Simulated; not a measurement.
Ideal-gas functions of F₆SSi₂, SMILES `F[Si](F)(F)S[Si](F)(F)F` at 600 K and 1 bar, from a frequency run at PBE0-D4/def2-TZVP.

Molar mass 202.23 g/mol, point group C2 (symmetry number 2), electronic degeneracy 1, moments of inertia 272.53, 777.497, 807.06 u Å². Harmonic wavenumbers (cm⁻¹, unscaled): 22, 38, 79, 179, 181, 206, 221, 318, 318, 327, 331, 350, 381, 552, 560, 845, 891, 997, 998, 1008, 1019.

Use S(trans) = R[1.5 ln M + 2.5 ln T − 1.1517]; rotational temperatures θ = 24.2544 K / I; S(rot) = R[ln(√π/σ · √(T³/θAθBθC)) + 1.5]; for each mode x = 1.438777 ν̃/T, S = R[x/(eˣ − 1) − ln(1 − e⁻ˣ)] and H = RT x/(eˣ − 1); 1 cm⁻¹ = 0.0119627 kJ/mol; R = 8.31446 J/(mol·K).

Problem. By hand: the entropy, in J/(mol·K).

Solution. Translation 189.6. Rotation: θ = 0.089, 0.0312, 0.0301 K, giving 130.3. Vibration, mode by mode: 32.78, 28.24, 22.16, 15.41, 15.32, 14.26, 13.69, 10.77, 10.77, 10.55, 10.45, 10.01, 9.35, 6.56, 6.46, 3.73, 3.42, 2.80, 2.80, 2.74, 2.69, in all 235.0. Electronic 0.0. Sum 554.9 J/(mol·K).

Problem. By hand: H − E and G − E in kJ/mol, counted from the electronic energy.

Solution. Zero-point energy ½ × 9821 × 0.0119627 = 58.7; thermal vibration 61.7; translation, rotation and pV give 4 RT = 20.0. H − E = 140.4 kJ/mol, and G − E = 140.4 − 600 × 554.9/1000 = -192.5 kJ/mol.

Vibration gives 42 % of the entropy, 83.2 J/(mol·K) of it from the modes under 150 cm⁻¹: soft modes count most, and the harmonic formula is weakest for them. The sum counts one conformer and one mirror image; others add a mixing term.

Wall times of runs on this molecule (9 atoms): PBE0-D4/def2-TZVP relaxation, 63 s; PBE0-D4/def2-TZVP vibrational analysis, 65 s. They ran on one NVIDIA H100 GPU, with 3 threads (processor not recorded). Some GPUs were shared, so the times are rough. The program was a development build.
